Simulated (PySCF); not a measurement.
Isomers of C6H4F2O2, one GFN2-xTB conformer each. Single-point energies are computed at PBE0/pcSseg-1 (PySCF, gas phase, no added dispersion term), electronic only.

| SMILES | GFN2-xTB relative energy (kJ/mol) |
| --- | --- |
| O=C1C=C(C(F)F)C(=O)C1 | 62.6 |
| O=c1cc(C(F)F)cco1 | 0.0 |

Conformers: `[O:1]=[C:2]1[CH:3]=[C:4]([CH:5]([F:6])[F:7])[C:8](=[O:9])[CH2:10]1` with C3–C4–C5–F6 76°; `[O:1]=[c:2]1[cH:3][c:4]([CH:5]([F:6])[F:7])[cH:8][cH:9][o:10]1` with C3–C4–C5–F6 124°.

Question: What does PBE0/pcSseg-1 give for the same structures?

Answer: 
```csv
SMILES,PBE0/pcSseg-1 E (Eh),PBE0/pcSseg-1 (kJ/mol),GFN2-xTB (kJ/mol),point group
O=c1cc(C(F)F)cco1,-580.49253,0.0,0.0,C1
O=C1C=C(C(F)F)C(=O)C1,-580.48676,15.1,62.6,C1
```

Both levels put the same isomer lowest. 

Question: Which frontier levels, dipoles and rotational constants go with these structures?

Answer: 
```
               SMILES  HOMO (eV, PBE0/pcSseg-1)  LUMO (eV)  dipole (D)       A, B, C (MHz)
    O=c1cc(C(F)F)cco1                     -7.43      -2.25        4.39  2667, 903.7, 699.5
O=C1C=C(C(F)F)C(=O)C1                     -7.90      -3.30        0.57  2129, 956.5, 743.4
```

Question: As an exercise, what shares would exp(−E/RT) give at 2000 K from these electronic energies alone (no entropy, no degeneracies)?

Answer: RT = 16.629 kJ/mol: O=c1cc(C(F)F)cco1 71.3 %, O=C1C=C(C(F)F)C(=O)C1 28.7 %.

Run times: of two timed runs behind this (PBE0/pcSseg-1 NMR shielding; inputs of 14 atoms), the shorter took 31 s of wall time and the longer 36 s, on one thread of Arm Neoverse V2 or Intel Xeon Platinum 8488C. The hosts were shared, so the times are rough.
